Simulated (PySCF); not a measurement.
Gas-phase XPS of Cu(THT)(SiH3), computed

Cu(THT)(SiH3), C4H11CuSSi (singlet state).
Bonds: Cu1–S2, Cu1–Si15, S2–C3, S2–C6, C3–C4, C4–C5, C5–C6. Hydrogens: H7, H8 on C3; H9, H10 on C4; H11, H12 on C5; H13, H14 on C6; H16, H17, H18 on Si15.

Method used: delta-SCF UKS SCAN, pcX-2 on the ionised atom (unc-x2c-TZVPall on a metal), pcseg-1 elsewhere, spin-free X2C (PySCF). Each binding energy is the total energy of the core-ionised species, with the hole localised on one atom, minus that of the ground state; both are solved self-consistently, so orbital relaxation is included.

Task: Give the core binding energies atom by atom.

Result: 
| atom(s) | environment | level | binding energy (eV) | 2p1/2 (eV) | above the level's lowest (eV) | count |
| --- | --- | --- | --- | --- | --- | --- |
| S2 | sulfur bonded to 2 C and Cu | S 1s | 2477.82 | – | 0.00 | 1 |
| Si15 | silicon bonded to Cu and 3 H | Si 1s | 1844.45 | – | 0.00 | 1 |
| Cu1 | copper bonded to S and Si | Cu 2p3/2 | 937.42 | 958.08 | 0.00 | 1 |
| C3/C6 | carbon bonded to C, S and 2 H | C 1s | 291.66 | – | +0.17 | 2 |
| C4/C5 | carbon bonded to 2 C and 2 H | C 1s | 291.49 | – | 0.00 | 2 |
| Si15 | silicon bonded to Cu and 3 H | Si 2p3/2 | 104.70 | 105.32 | 0.00 | 1 |

The 2 C 1s values lie within 0.17 eV of each other; Gaussian lines of 0.5 eV full width would blend them into one maximum.

Task: Which photon energy gives electrons from S 1s of S2 a kinetic energy of 50 eV, and what is their de Broglie wavelength?

Result: hν = 2477.82 + 50 = 2527.82 eV, recoil neglected; λ = 12.264 Å/√(E/eV) = 1.73 Å.

Task: Which effective nuclear charge Zeff reproduces each element's mean 1s value in the hydrogen-like formula E = 13.606 eV × Zeff²?

Result: C (Z = 6): mean 291.6 eV, Zeff = 4.63, Z − Zeff = 1.37; Si (Z = 14): mean 1844.5 eV, Zeff = 11.64, Z − Zeff = 2.36; S (Z = 16): mean 2477.8 eV, Zeff = 13.50, Z − Zeff = 2.50. Means run over the listed sites, weighted by atom count.

One atom of each set of topologically equivalent atoms was ionised and stands for the set; in this conformer not all members are related by symmetry, and their own values weren't computed. Not every level is listed. Spin–orbit coupling isn't in the SCF: each 2p doublet comes from a relaxed spin-free hole plus a matrix of the shell (mean-field spin–orbit coupling and the ground-state 2p splitting), with 2p3/2 averaged over its two sublevels. 2p1/2 minus 2p3/2 (ligand field included): Cu 20.66 eV, Si 0.62 eV. Satellites of the metal's 2p lines aren't described. Isolated species at its PBE0-D3(BJ)/def2-SVP geometry, gas phase. Metal 2p energies of this one-determinant scheme are less reliable than its 1s energies.

The PySCF run behind this (18 atoms in its input) took 2.2 min of wall time on one thread of Intel Xeon Platinum 8259CL, with a peak memory of 0.97 GiB. The host was shared, so the time is rough.
